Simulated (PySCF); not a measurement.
Telling isomers of C₅H₁₀F₂OSi apart by NMR

No solvent model, one averaged value for each set of equivalent atoms, one computed conformer, no relativistic terms. PBE0-D3(BJ)/def2-SVP geometry; shieldings: GIAO PBE0/pcSseg-1; PySCF.

Scale: TMS for 1H (31.27 ppm), 13C (184.41 ppm) (reference shieldings calculated alike). Splittings of carbon signals by F and P are missing where no couplings were computed. Where no couplings were computed, multiplicities follow the n + 1 count of equivalent neighbours, and m marks all less simple cases (inequivalent or close neighbours, rings, F or P nearby). Shifts are as computed. Against solution values, carbons near 30 ppm lie about +2 ppm off and those near 130 ppm about +5 ppm. Of 1309 compounds with measured shifts, 239 miss one by over three times the rms of a fit or turn the order of signals round; such compounds aren't used in these exercises.

(1) Tabulate the signals of `C[C@@H]1C[SiH2][C@H](F)[C@@H](F)O1`, `FC(F)[C@H]1C[SiH2]CCO1` and their relative energies.

(2) What is the quickest way to tell C[C@@H]1C[SiH2][C@H](F)[C@@H](F)O1 from FC(F)[C@H]1C[SiH2]CCO1?

Results:

(1) 
```json
{"SMILES": "C[C@@H]1C[SiH2][C@H](F)[C@@H](F)O1", "carbon types": "3×CH 1×CH2 1×CH3", "δC": "108.8, 79.6, 64.5, 27.5, 12.8", "δH": "5.83 (m, 1H), 4.32 (m, 1H), 4.26 (m, 1H), 4.23 (m, 1H), 4.06 (m, 1H), 1.33 (d, 3H), 1.03 (m, 1H), 0.54 (m, 1H)", "E rel. (kcal/mol)": "4.0"}
{"SMILES": "FC(F)[C@H]1C[SiH2]CCO1", "carbon types": "2×CH 3×CH2", "δC": "117.9, 78.5, 69.7, 9.4, 3.5", "δH": "5.73 (m, 1H), 4.34 (m, 1H), 4.29 (m, 1H), 4.23 (m, 1H), 3.32 (m, 1H), 3.09 (m, 1H), 1.13 (m, 1H), 1.08 (m, 1H), 0.67 (m, 1H), 0.46 (m, 1H)", "E rel. (kcal/mol)": "0.0"}
```

Energies are electronic energies at PBE0/pcSseg-1 on these geometries, without zero-point or thermal terms, each for the one conformer computed, which needn't be the lowest.

(2) Both give the same number of carbon signals, but DEPT or the intensities differ. The first has a methyl carbon (CH3) at 27.5 ppm, the second an sp3 CH2 bonded to O at 69.7 ppm. Their most deshielded carbons lie at 108.8 and 117.9 ppm.

Of two timed runs behind this (PBE0/pcSseg-1 NMR shielding; inputs of 19 atoms), the shorter needed 85 s of wall time and the longer 88 s, on one thread of Arm Neoverse N1. The hosts were shared, so the times are rough.
